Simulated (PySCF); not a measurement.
C5H9B.
SMILES with atom numbers: `[BH2:1][C@@H:2]1[CH2:3][C:4]12[CH2:5][CH2:6]2` (hydrogens: H7, H8 on B1; H9 on C2; H10, H11 on C3; H12, H13 on C5; H14, H15 on C6)

Computed, not measured: PySCF 2.14.0, PBE0-D3(BJ)/def2-SVP geometry optimisation, gas phase.

(1) Give the optimised bond lengths and angles.

Results:

(1) 
```tsv
bond	length (Å)	order
B1–C2	1.531	single
C2–C3	1.554	single
C3–C4	1.453	single
C4–C5	1.477	single
C5–C6	1.519	single
C2–C4	1.508	single
C4–C6	1.477	single
B1–H7, B1–H8	1.211	single
C2–H9	1.095	single
C3–H10	1.094	single
C3–H11	1.094	single
C5–H12	1.094	single
C5–H13	1.094	single
C6–H14	1.094	single
C6–H15	1.094	single
```

Bonds in one row agree within 0.01 Å and their mean is given. Orders are formal, as drawn. A selection of angles:
```tsv
angle	degrees
C2–B1–H7	122.0
C2–B1–H8	118.7
H7–B1–H8	119.3
B1–C2–C3	117.5
B1–C2–C4	118.1
B1–C2–H9	120.2
C3–C2–C4	56.7
C3–C2–H9	114.0
C4–C2–H9	114.4
C2–C3–C4	60.1
C2–C3–H10	117.1
C2–C3–H11	115.4
C4–C3–H10	119.1
C4–C3–H11	118.6
H10–C3–H11	115.2
C3–C4–C5	137.7
C3–C4–C6	138.2
C5–C4–C6	61.9
C2–C4–C3	63.3
C2–C4–C5	134.8
C2–C4–C6	136.9
C4–C5–C6	59.1
C4–C5–H12	118.2
C4–C5–H13	118.3
C6–C5–H12	118.1
C6–C5–H13	117.5
H12–C5–H13	114.6
C5–C6–H14	117.7
C5–C6–H15	117.9
C4–C6–C5	59.0
C4–C6–H14	118.8
C4–C6–H15	117.9
H14–C6–H15	114.5
```

Torsions: B1–C2–C3–C4 -107° (anticlinal); C2–C3–C4–C5 -128° (anticlinal); C3–C4–C5–C6 -132° (anticlinal); B1–C2–C4–C3 106° (anticlinal); C3–C4–C6–C5 131° (anticlinal).

The 3-membered ring C4–C5–C6 has internal angles of 59.0° to 61.9°. The 3-membered ring C2–C3–C4 has internal angles of 56.7° to 63.3°. B1 (three-coordinate boron) is planar (angles 122.0°, 119.3° and 118.7°, sum 360.0°, 0.00 Å off the plane of its three neighbours). The 6 C–C bonds span 1.453 Å (C3–C4, drawn single) to 1.554 Å (C2–C3, drawn single), a spread of 0.101 Å.

Point group: C1 (no symmetry element, even within 0.4 Å). No frequency check. One conformer, not necessarily the lowest (H–B1–C2–C3 -148° and 32°).

Hardware: Arm Neoverse V2, one thread, on a shared host. Cost: 34 s wall. These figures are those of the optimisation.
